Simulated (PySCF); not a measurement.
**Simulated characterisation data**

- structure optimised with GFN2-xTB
- shieldings: GIAO PBE0/pcSseg-1
- code: PySCF 2.14.0 with density-fitted response routines
- rapidly exchanging positions averaged, no solvent, one conformer, non-relativistic

δ = σ(ref) − σ, references computed at the same level: TMS for ¹H, ¹³C. Splittings of carbon signals by F and P are missing where no couplings were computed. Where no couplings were computed, multiplicities follow the n + 1 count of equivalent neighbours, and m marks all less simple cases (inequivalent or close neighbours, rings, F or P nearby). Shifts are as computed. Against solution values, carbons near 30 ppm lie about +3 ppm off and those near 130 ppm about +5 ppm. Of 1309 compounds with measured shifts, 239 miss one by over three times the rms of a fit or turn the order of signals round; such compounds aren't used in these exercises. OH and NH positions are gas-phase values without hydrogen bonding to other molecules.

**1.** SMILES C(#C[Si@H]([C@@H](N=C)C)F)C, C6H10FNSi. ¹H NMR (600 MHz, computed): δ 7.81 (d, 1H), 7.15 (d, 1H), 4.82 (m, 1H), 3.32 (m, 1H), 2.08 (s, 3H), 1.68 (d, 3H). ¹³C{¹H} NMR (computed): δ 153.8, 114.3, 82.7, 66.4, 19.8, 5.7.

**2.** SMILES CCC/C(C)=C(/[SiH3])CF, C7H15FSi. ¹H NMR (600 MHz, computed): δ 5.31 (m, 2H), 4.25 (s, 3H), 2.08 (t, 2H), 2.02 (s, 3H), 1.15 (m, 2H), 1.03 (m, 3H). ¹³C{¹H} NMR (computed): δ 160.0, 130.4, 85.4, 41.8, 28.4, 28.0, 17.1.

**3.** SMILES [H]/N=C\[SiH2]c1ccncc1, C6H8N2Si. ¹H NMR (600 MHz, computed): δ 14.08 (br s, 1H), 9.68 (t, 1H), 9.02 (d, 2H), 7.49 (d, 2H), 4.79 (d, 2H). ¹³C{¹H} NMR (computed): δ 190.3, 155.3, 144.5, 134.8.

Timing: 3 timed runs behind this (PBE0/pcSseg-1 NMR shielding; inputs of 17 to 24 atoms) took 35 s to 1.9 min of wall time each, on one thread of Arm Neoverse N1 or Arm Neoverse V1. The hosts were shared, so the times are rough.
